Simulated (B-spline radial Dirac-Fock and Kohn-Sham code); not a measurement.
Elastic scattering of 300 keV electrons by atomic actinium

Method: relativistic (Dirac) partial waves in the static field of the Dirac-Fock atom with Furness-McCarthy exchange, without polarisation or absorption potentials. Computed with a B-spline atomic structure program.

| θ (°) | dσ/dΩ (a₀²/sr) | Sherman function |
| --- | --- | --- |
| 0 | 3450 | 0.000 |
| 1 | 106 | 0.000 |
| 2 | 15.9 | 0.000 |
| 3 | 4.59 | 0.000 |
| 5 | 0.848 | 0.000 |
| 7 | 0.265 | 0.001 |
| 10 | 0.0740 | 0.002 |
| 15 | 0.0171 | 0.005 |
| 20 | 0.00598 | 0.010 |
| 25 | 0.00267 | 0.015 |
| 30 | 0.00141 | 0.018 |
| 40 | 0.000547 | 0.010 |
| 50 | 0.000276 | -0.018 |
| 60 | 0.000162 | -0.066 |
| 70 | 0.000105 | -0.129 |
| 80 | 7.20e-05 | -0.202 |
| 90 | 5.15e-05 | -0.281 |
| 100 | 3.79e-05 | -0.361 |
| 110 | 2.86e-05 | -0.436 |
| 120 | 2.20e-05 | -0.500 |
| 130 | 1.73e-05 | -0.539 |
| 140 | 1.40e-05 | -0.542 |
| 150 | 1.16e-05 | -0.493 |
| 160 | 1.00e-05 | -0.382 |
| 170 | 9.16e-06 | -0.210 |
| 180 | 8.87e-06 | 0.000 |

Task: What integrated cross sections go with this distribution?

Result: The total elastic cross section is 0.642 a₀², the first transport cross section 0.00124 a₀² and the second, weighted with (3/2) sin²θ, 0.00292 a₀². The mean deflection is ⟨1 − cos θ⟩ = 0.00194, and 0.024 % of the collisions scatter beyond 90°.
